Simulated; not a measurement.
The numbers below are computed, except where a source is named.
Rf I, configuration [Rn] 5f14 6d2 7s2.

Level of theory: scalar-relativistic Kohn-Sham, PBE, spin-unpolarised, spherical densities, finite nucleus; Fermi nuclear charge, rms radius 5.95 fm (estimated from 0.836 A^(1/3) + 0.57 fm); hard spherical wall at 5 bohr (a radial shooting solver on a logarithmic mesh with Libxc functionals).

Energy parts (eV):
part                       energy
total                 -1046567.99
kinetic                1308967.82
electron-nucleus      -2721692.22
Hartree                 382287.12
exchange-correlation    -16130.72

Orbitals (lengths in bohr, moments of r in powers of bohr):
orbital  occ.  eigenvalue (eV)      <r>
1s          2        -157640.9  0.01124
2s          2        -30974.70  0.04712
2p          6        -24407.62  0.04576
3s          2        -8113.747   0.1222
3p          6        -6338.967   0.1295
3d         10        -5085.000   0.1187
4s          2        -2207.817   0.2615
4p          6        -1631.317   0.2876
4d         10        -1153.327   0.2969
4f         14        -682.6593   0.2850
5s          2        -519.2767   0.5253
5p          6        -332.1316   0.5997
5d         10        -165.1469   0.6880
5f         14         -13.1754   0.9450
6s          2         -72.7943    1.143
6p          6         -29.2761    1.470
6d          2           1.9282    2.338
6f          0          18.1720    3.172
7s          2          -1.5916    2.764
7p          0           7.0753    3.068
7d          0          21.7198    2.948

The highest occupied level is 6d at 1.928 eV. The density falls to 0.001 e/bohr^3 at r = 4.32 bohr.

The calculation behind this took 0.19 s of wall time on one thread (processor not recorded).
